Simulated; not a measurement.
Results of a calculation; reference values are marked as such.
Ru IV, configuration [Kr] 4d5. Code: a radial shooting solver on a logarithmic mesh with Libxc functionals. Model: scalar-relativistic Kohn-Sham, PBEsol, spin-unpolarised, spherical densities, finite nucleus; Fermi nuclear charge, rms radius 4.4809 fm.

Normalised radial functions P(r) = r R(r), r in bohr:

| r | 3s | 4p |
|---|---|---|
| 0.001936 | 0.1659 | 0.0019 |
| 0.002541 | 0.2087 | 0.0031 |
| 0.003309 | 0.2584 | 0.0050 |
| 0.004309 | 0.3163 | 0.0081 |
| 0.00561 | 0.3812 | 0.0129 |
| 0.007306 | 0.4498 | 0.0206 |
| 0.009589 | 0.5175 | 0.0329 |
| 0.01249 | 0.5685 | 0.0512 |
| 0.01626 | 0.5873 | 0.0784 |
| 0.02117 | 0.5500 | 0.1171 |
| 0.02757 | 0.4293 | 0.1693 |
| 0.03618 | 0.1945 | 0.2359 |
| 0.04712 | -0.1407 | 0.3054 |
| 0.06135 | -0.5349 | 0.3613 |
| 0.07989 | -0.8751 | 0.3719 |
| 0.1049 | -0.9867 | 0.2935 |
| 0.1365 | -0.6941 | 0.1019 |
| 0.1778 | 0.0211 | -0.1839 |
| 0.2315 | 0.9364 | -0.4655 |
| 0.3015 | 1.6302 | -0.5800 |
| 0.3957 | 1.7490 | -0.3769 |
| 0.5152 | 1.3096 | 0.1182 |
| 0.6709 | 0.6910 | 0.6919 |
| 0.8736 | 0.2467 | 1.0488 |
| 1.138 | 0.0553 | 1.0245 |
| 1.493 | 0.0065 | 0.7042 |
| 1.944 | 0.0004 | 0.3506 |
| 2.532 | 0.0000 | 0.1204 |
| 3.297 | 0.0000 | 0.0264 |
| 4.293 | 0.0000 | 0.0033 |

3s: eigenvalue -590.38 eV, 2 radial nodes at r = 0.0425, 0.177 bohr, <r> = 0.403 bohr, 90 % of the charge inside 0.594 bohr. 4p: eigenvalue -80.663 eV, 2 radial nodes at r = 0.151, 0.488 bohr, <r> = 1.11 bohr, 90 % of the charge inside 1.63 bohr.

Timing: the calculation behind this took 0.08 s (wall time) on one thread (processor not recorded).
